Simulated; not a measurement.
The numbers below are computed, except where a source is named.
Ionisation of Np+, [Rn] 5f4 6d1 7s1, to Np2+, [Rn] 5f5, under several functionals. Scalar-relativistic Kohn-Sham, spin-polarised, spherical densities, finite nucleus; open shells are filled with parallel spins first (spin-orbit coupling, left out, can overturn this in heavy ions); a radial shooting solver on a logarithmic mesh with Libxc functionals.

| functional | E(Np+) (hartree) | Exc (hartree) | IE (eV) | -e(HOMO) (eV) | <r> HOMO (bohr) | IE error (eV) |
|---|---|---|---|---|---|---|
| RPBE | -28748.9094 | -481.6531 | 9.884 | 8.466 | 2.865 | -1.616 |
| exchange-only LDA | -28724.1375 | -456.8975 | 10.047 | 7.894 | 2.940 | -1.453 |
| XLYP | -28750.7856 | -483.4712 | 10.110 | 8.275 | 2.890 | -1.390 |
| SCAN | -28752.5196 | -482.5416 | 10.351 | 8.726 | 2.834 | -1.149 |
| LDA (Slater exchange, VWN5 correlation) | -28733.9929 | -466.8457 | 10.302 | 8.677 | 2.868 | -1.198 |
| LDA (Slater exchange, Perdew-Zunger correlation) | -28733.9630 | -466.8148 | 10.301 | 8.651 | 2.872 | -1.199 |
| TASK exchange with Perdew-Wang LDA correlation | -28749.2526 | -477.6000 | 8.717 | 8.335 | 2.813 | -2.783 |

NIST Atomic Spectra Database: 11.5 eV (semi-empirical). Closest: SCAN. The Delta-SCF values span 1.63 eV, the total energies 28.38 hartree. The highest occupied level is 6d. Open shells are spherical and high-spin; term and fine-structure splittings are not resolved. Spin-orbit splitting is averaged out at the scalar-relativistic level.

Timing: 14 timed runs behind this needed 0.41 to 0.49 s of wall time each (median 0.43 s), on one thread (processor not recorded).
